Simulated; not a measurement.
```yaml
crystal:
  periodic: [false, false, false]
  atoms:
    - {symbol: Mn, position_ang: [-0.225345, -0.001383, -0.229611]}
    - {symbol: N, position_ang: [-0.364803, -0.065424, 1.534484]}
    - {symbol: C, position_ang: [0.085407, 0.141074, 2.597333]}
    - {symbol: S, position_ang: [0.607377, 0.376480, 4.006587]}
    - {symbol: O, position_ang: [-0.328312, 0.037229, -2.233768]}
    - {symbol: H, position_ang: [0.553419, 0.094153, -2.560196]}
    - {symbol: H, position_ang: [-0.768375, 0.796153, -2.574384]}
    - {symbol: N, position_ang: [1.540088, 0.102078, -0.359169]}
    - {symbol: C, position_ang: [2.593295, -0.099630, 0.116246]}
    - {symbol: S, position_ang: [3.991143, -0.325908, 0.671092]}
    - {symbol: O, position_ang: [-2.227723, -0.083970, -0.351793]}
    - {symbol: H, position_ang: [-2.565516, -0.123952, 0.526407]}
    - {symbol: H, position_ang: [-2.549325, -0.859145, -0.777229]}
    - {symbol: O, position_ang: [-0.318551, 1.928294, -0.274434]}
    - {symbol: H, position_ang: [0.576883, 2.226552, -0.261999]}
    - {symbol: H, position_ang: [-0.714697, 2.300724, 0.494601]}
    - {symbol: O, position_ang: [-0.224507, -1.932653, -0.281819]}
    - {symbol: H, position_ang: [-0.218303, -2.215544, 0.618554]}
    - {symbol: H, position_ang: [0.557835, -2.295145, -0.660892]}
basis:
  gaussian: {orbitals: def2-mTZVPP}
total_charge: 1
magnetization: {spin_polarized: true, initial_magnetization: 2}
hamiltonian: {xc: {name: B2GP-PLYP}, pseudopotentials: {relativity: scalar}}
scf: {omitted_lower_state_checks: [starts]}
```

```sh
$ dft run in.yaml --threads 2 --pin off --events-out ev --progress --plain --max-ram 22528MiB --backend cuda --devices 0, --max-vram 18GiB
```

It prints (some lines left out):

```
Functional definition: B2GP-PLYP
2868 factors; integrals over basis functions are off by at most 1.3e-3 eV
mean field evaluation 1: about -66502.5940 eV, gradient 9.3e1 eV
mean field evaluation 2: about -66502.7191 eV, gradient 9.3e1 eV
mean field evaluation 4: about -66481.1576 eV, gradient 1.4e2 eV
mean field evaluation 8: about -66536.9522 eV, gradient 8.6e0 eV
mean field evaluation 16: about -66537.7694 eV, gradient 3.3e-1 eV
mean field -66537.91809072 eV, -2445.2233888130 hartree, gradient 2.0e-6 eV, S^2 2.014250; 0 other end points of the search recorded, 0 dependent functions left out
23 core orbitals not correlated: weight in the atoms' cores, before any rotation towards them, 1.000 or more for the frozen orbitals, at most 0.000 for the correlated occupied ones
reference -66537.91824523 eV, -2445.2233944913 hartree; 39, 37 occupied and 247, 249 virtual orbitals, 2868 factors
second order -68.11416494 eV of doubles, -0.00000000 eV of singles
Total energy: -66562.43934461 eV, -2446.1245282724 hartree
Relativity: scalar
Checks for a lower state left out: starts
```

Hardware: 2 threads of AMD EPYC 7R13 on a shared host and a share (18 GiB) of an NVIDIA H100 80GB HBM3. Wall time 7.5 s, peak host memory 1.7 GiB.

Correlated methods freeze 23 core orbitals; core or outer-core shells of Mn are correlated, in sets that lack core-valence functions.
